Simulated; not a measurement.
Consider the formal exchange of groups at a B–H bond: `C[BH][GaH2]` + `CCCCO` → `C[B]([GaH2])CO` + `CCC`.

Calculated with an electronic-structure code (gas phase, PBE0-D4/def2-TZVP geometries, no zero-point term in ΔE). CCSD(T)/CBS adds triple-zeta CCSD(T) − MP2 to the extrapolated MP2 energy (def2 sets, frozen cores). Functionals use def2-TZVPP. B3LYP here is the variant with VWN-RPA as its local correlation; programs differ in this. For Ga outer-core shells are correlated without core-valence functions, which leaves a few kJ/mol of doubt a bond. Scalar relativity is left out up to krypton. Each species was taken in one conformer, which may not be the lowest. Close contacts that the SMILES don't draw, and that count in the energies: O···Ga 2.33 Å in `C[B]([GaH2])CO`.

CCSD(T)/CBS gives -54.6 kJ/mol.

Task: Another level gave -60.3 kJ/mol. Which?
A. LDA (SPW92)/def2-TZVPP
B. B3LYP-D4/def2-TZVPP
C. r2SCAN/def2-TZVPP
D. RPA@PBE/def2-TZVPP

Result: C. r2SCAN -60.3, B3LYP-D4 -56.1, LDA (SPW92) -67.4, RPA@PBE/def2-TZVPP -50.9 kJ/mol.

Task: What do rigid-rotor, harmonic-oscillator terms from PBE0-D4/def2-TZVP frequencies (298.15 K, 1 bar) make of the CCSD(T)/CBS value? (Estimate.)

Result: The calculation gave: ΔZPE = +1.4 kJ/mol, ΔH = -53.4 kJ/mol, ΔS = -15 J/(mol·K), ΔG = -48.9 kJ/mol.

Largest T1 diagnostic among the species: 0.013.

Leaving LDA and LC-ωPBE aside and taking each functional with its dispersion term where it has one, the values, not all of them listed here, spread over 7.0 kJ/mol, from r2SCAN-D4 to ωB97X-V. LDA lies −11.2 kJ/mol from PBE without D4. At CCSD(T), def2-SVP lies −4.8 kJ/mol from the extrapolated value and def2-TZVPP −0.9 kJ/mol.

CCSD(T)/CBS has its own doubt, a few kJ/mol and more with outer-core shells, so smaller differences from it don't rank the levels.

Wall-clock times of runs on species here (9 to 15 atoms): PBE0-D4/def2-TZVPP single point (4 runs), 2.2 to 3.4 s each on 2 to 4 threads, plus one NVIDIA H100 GPU for one of the runs; PBE0-D4/def2-TZVP vibrational analysis (4 runs), 79 s to 3.7 min each on 2 to 4 threads, plus one NVIDIA H100 GPU for one of the runs. They ran on AMD EPYC 7R13 or Arm Neoverse V1 (where recorded). Some hosts and some GPUs were shared, and the program was a development build.
